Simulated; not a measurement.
A set of 12 reactions (group exchange), with CCSD(T)/CBS values in kJ/mol:

```json
{"reaction": "`COB(C)F` + `COCI` → `CB(F)I` + `COCOC`", "ΔE": "82.5"}
{"reaction": "`S[SiH2][SiH2][GeH3]` + `CCl` → `S[SiH2]CCl` + `[SiH3][GeH3]`", "ΔE": "13.2"}
{"reaction": "`[BH2][SnH]([CH3])[SiH3]` + `N#C[SiH3]` → `B[SiH2]C#N` + `[CH3][SnH2][SiH3]`", "ΔE": "11.7"}
{"reaction": "`BC(F)Br` + `O[SiH2][SiH3]` → `B[SiH2][SiH2]O` + `FCBr`", "ΔE": "38.8"}
{"reaction": "`CN[SiH2]OC` + `C#CF` → `CN[SiH2]F` + `C#COC`", "ΔE": "-107.1"}
{"reaction": "`CCC(C)C(C)C` + `CC(C)Br` → `CC(C)(C)Br` + `CC(C)C(C)C`", "ΔE": "-16.0"}
{"reaction": "`S[SiH2][SiH2][GeH3]` + BH₃ → `B[SiH2][GeH3]` + `[SiH3]S`", "ΔE": "18.9"}
{"reaction": "`N[SiH](O)O` + `CCSC` → `CS[SiH](O)O` + `CCN`", "ΔE": "39.3"}
{"reaction": "`[CH3][AlH][SiH3]` + `F[CH]1[O][GeH2]1` → `F[C@@H]1[O][Ge@H]1[SiH3]` + `[CH3][AlH2]`", "ΔE": "-21.7"}
{"reaction": "`CB[SiH2]BC` + `C=C=C(O)F` → `C=C=C(F)BC` + `CB[SiH2]O`", "ΔE": "-198.7"}
{"reaction": "`ClB1C[SiH]1[GeH3]` + `C[SiH2]C#N` → `C[SiH]([GeH3])C#N` + `ClB1C[SiH2]1`", "ΔE": "11.3"}
{"reaction": "`OCOCO` + `CBF` → `OCCBF` + `OCO`", "ΔE": "-8.3"}
```

Gas-phase electronic energies from the program, PBE0-D4/def2-TZVP geometries. CBS: MP2 limit from def2 TZ/QZ plus the TZ coupled-cluster correction, frozen cores. This one scheme is used for every species. Functionals use def2-TZVPP. B3LYP here is the variant with VWN-RPA as its local correlation; programs differ in this. def2 core potentials past Kr. For Br, Ge, I, Sn outer-core shells are correlated without core-valence functions, which leaves a few kJ/mol of doubt a bond. Scalar relativity is left out up to krypton. One conformer a species, not always the lowest. Close contacts that the SMILES don't draw, and that count in the energies: Br···B 2.28 Å in `BC(F)Br`.

(1) Give the mean, mean absolute and largest difference (level minus CCSD(T)/CBS, kJ/mol) for: B3LYP-D4, ωB97X-V, B2PLYP, PBE0, HF/def2-TZVPP, MP2/def2-TZVPP, SCS-MP2/def2-TZVPP, CCSD/def2-TZVPP, CCSD(T)/def2-TZVPP, MP2/def2-QZVPP, SCS-MP2/def2-QZVPP, HF/CBS(def2), MP2/CBS(def2), CCSD/CBS(def2). (An estimate is asked.)

The largest T1 diagnostic in the set is 0.016, for `F[C@@H]1[O][Ge@H]1[SiH3]` (customary mark 0.02).

CCSD(T)/CBS is a level of theory with its own doubt, and the functionals carry their triple-zeta basis error, so these figures describe this set and don't rank the functionals.

## Answers

(1) The calculation gave: 
```csv
level,mean,mean absolute,largest
B3LYP-D4,0.7,2.9,6.1
ωB97X-V,-0.5,4.4,-9.1
B2PLYP,-0.7,2.6,-5.6
PBE0,1.2,5.9,20.5
HF/def2-TZVPP,-4.5,7.6,-19.1
MP2/def2-TZVPP,-0.6,3.3,6.5
SCS-MP2/def2-TZVPP,-1.2,2.4,-6.7
CCSD/def2-TZVPP,-0.7,2.6,-5.4
CCSD(T)/def2-TZVPP,0.4,2.0,5.1
MP2/def2-QZVPP,-0.8,3.9,-9.4
SCS-MP2/def2-QZVPP,-1.5,2.5,-9.9
HF/CBS(def2),-4.6,7.7,-19.2
MP2/CBS(def2),-0.9,4.3,-11.0
CCSD/CBS(def2),-1.0,1.5,-5.0
```

Wall-clock times of runs on species here (4 to 23 atoms): PBE0-D4/def2-TZVPP single point (47 runs), 0.45 to 12 s each on 2 to 4 threads, plus one NVIDIA H100 GPU for 4 of the runs; wB97X-V/def2-TZVPP single point (47 runs), 1.3 to 14 s each on 2 to 4 threads, plus one NVIDIA H100 GPU for 4 of the runs; PBE0-D4/def2-TZVP relaxation (47 runs), 2 s to 2.2 min each on 2 to 4 threads, plus one NVIDIA H100 GPU for 4 of the runs; PBE0-D4/def2-TZVP vibrational analysis (33 runs), 3.5 s to 5.5 min each on 2 to 4 threads, plus one NVIDIA H100 GPU for one of the runs. They ran on various AMD EPYC, Arm Neoverse and Intel Xeon processors (where recorded). Some hosts and some GPUs were shared, so the times are rough. The program was a development build.
